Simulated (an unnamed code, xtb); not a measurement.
One start relaxed at several levels (xtb for GFN2-xTB, else the unnamed code in def2-TZVP; the unnamed code runs unrestricted): Al(Me)F (intended: SMILES [CH3][Al][F]), torsions set: F6-Al1-C2-H3 = 120 deg.

```xyz
6

Al     1.1083     0.8465     0.0902
C     -0.6578    -0.1242    -0.1117
H     -1.4408     0.2655     0.5435
H     -0.5861    -1.2002     0.0763
H     -0.9985     0.0084    -1.1445
F      2.5750     0.2039     0.5463
```
Charge 0, spin multiplicity 2.

Saddle points are followed down their imaginary modes. Bonds are judged by distance (1.2 times the sum of covalent radii, 1.32 for bridging hydrogen, 1.5 where pieces are held stiffly; atoms across a flat four-ring of two O, N, S or halogen bridges, and doubly bridged s-block atoms, are not joined).

The multiplicity alone is fixed; the levels may sit in different spatial states.

```csv
level,first stationary point,lowering from it (kcal/mol),final structure,point group,Al–C bonds (Å),Al–F bonds (Å),C–H bonds (Å),lowest mode (cm⁻¹),"rough cost (core-s, shared machine)"
GFN2-xTB,probably a shallow saddle point (40i cm⁻¹; another run reaches a lower structure with the same bonds),0.1,same bonds,Cs,2.026,1.665,1.092 to 1.093,38,-
PBE,minimum,0.0,same bonds,Cs,1.982,1.681,1.097 to 1.101,50,200
CAM-B3LYP,minimum,0.0,same bonds,Cs,1.962,1.660,1.089 to 1.093,57,300
```

GFN2-xTB: This xTB method has no spin polarisation; the multiplicity only sets the occupations.
PBE, CAM-B3LYP: At the end point <S²> = 0.75.
